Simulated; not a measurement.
Two members of one family (Series AlCl2X), computed with an electronic-structure code in the gas phase. A negative affinity means that the extra electron isn't bound at that geometry and level; within about 0.2 eV of zero the sign isn't settled. Binding counts from free atoms in the multiplicity of their measured ground term, without zero-point energy. A dash marks a value that wasn't run or was left out as unsound. The structures are stationary points that may keep the symmetry of their start. Remarks come from the PBE and PBE0 runs and from stability tests at other levels; not every state was tested. A HOMO above zero means that the electron is unbound at that level and held by the basis, or that self-interaction error raises the level; the energy of removing that electron tells which. HOMO above LUMO (over both spins in singlets and doublets, within one spin in higher multiplets; at PBE or PBE0), or a gap under 0.15 eV within one spin, warns that the state may not be the lowest or that an electron is smeared out.

First: AlCl2(OMe) (singlet, charge 0, r2SCAN-D4/def2-SVP geometry).

Cartesian coordinates in Å:
```
Al -0.497 -1.351 -0.540
Cl -1.506 -0.730 -2.263
Cl -0.417 -3.372 -0.044
O 0.261 -0.244 0.467
C 0.487 1.135 0.566
H 1.571 1.340 0.587
H 0.054 1.524 1.504
H 0.046 1.698 -0.277
```

```tsv
level	HOMO (eV)	LUMO (eV)	gap (eV)	vertical IE (eV)	vertical EA (eV)	vertical triplet (eV)	binding per atom (eV)
PBE-D4/def2-TZVP	-7.10	-1.80	5.30	10.19	–	5.49	3.89
PBE-D4/def2-TZVPD	-7.16	-2.00	5.16	–	0.10	–	3.89
r2SCAN-D4/def2-TZVP	-7.43	-1.36	6.08	10.43	–	5.87	3.87
PBE0-D4/def2-SVP	-8.52	-0.72	7.79	–	–	–	3.84
PBE0-D4/def2-TZVPD	-8.67	-1.19	7.48	–	-0.05	–	3.83
```

Remarks: gap within one spin near zero at PBE or PBE0 (+1 doublet), HOMO above zero (-1 doublet), gap within one spin near zero at PBE or PBE0 (triplet).

Second: AlCl2(SMe) (singlet, charge 0, r2SCAN-D4/def2-SVP geometry).

```csv
atom,x (Å),y (Å),z (Å)
Al1,0.106,1.681,0.024
Cl2,0.169,1.425,2.106
Cl3,0.177,3.608,-0.784
S4,-0.020,-0.009,-1.309
C5,-0.096,-1.453,-0.169
H6,0.050,-1.161,0.880
H7,0.691,-2.158,-0.465
H8,-1.077,-1.934,-0.282
```

Q: What does the change do? Estimate second minus first.

A: 
| level | Δ HOMO (eV) | Δ LUMO (eV) | Δ gap (eV) | Δ vertical IE (eV) | Δ vertical EA (eV) | Δ vertical triplet (eV) | Δ binding per atom (eV) |
| --- | --- | --- | --- | --- | --- | --- | --- |
| PBE-D4/def2-TZVP | 0.69 | 0.02 | -0.68 | -0.70 | – | -0.63 | -0.24 |
| PBE-D4/def2-TZVPD | 0.70 | 0.03 | -0.67 | – | 0.03 | – | -0.24 |
| r2SCAN-D4/def2-TZVP | 0.76 | -0.02 | -0.78 | -0.84 | – | -0.89 | -0.23 |
| PBE0-D4/def2-SVP | 0.99 | -0.07 | -1.05 | – | – | – | -0.23 |
| PBE0-D4/def2-TZVPD | 1.03 | 0.00 | -1.04 | – | 0.03 | – | -0.21 |

Remarks: gap within one spin near zero at PBE or PBE0 (+1 doublet), HOMO above zero (-1 doublet), gap within one spin near zero at PBE or PBE0 (triplet).

Wall-clock times with 8 atoms in the input: PBE0-D4/def2-SVP single point (2 runs), 1 to 1.1 s each; PBE0-D4/def2-TZVP single point (2 runs), 2.2 to 2.7 s each; PBE-D4/def2-TZVPD single point (4 runs), 2.3 to 6 s each; PBE0-D4/def2-TZVPD single point (4 runs), 3.1 to 15 s each; PBE-D4/def2-TZVP single point (6 runs), 1.4 to 8 s each; r2SCAN-D4/def2-TZVP single point (6 runs), 3.3 to 19 s each; r2SCAN-D4/def2-SVP relaxation (2 runs), 11 to 38 s each. They ran on 4 threads of Arm Neoverse V2. Launch command: `dft run in.yaml --threads 4 --pin off --events-out ev --progress --plain --max-ram 3916MiB`. Each time covers all that its run computed. The hosts were shared with other jobs. The program was a development build.
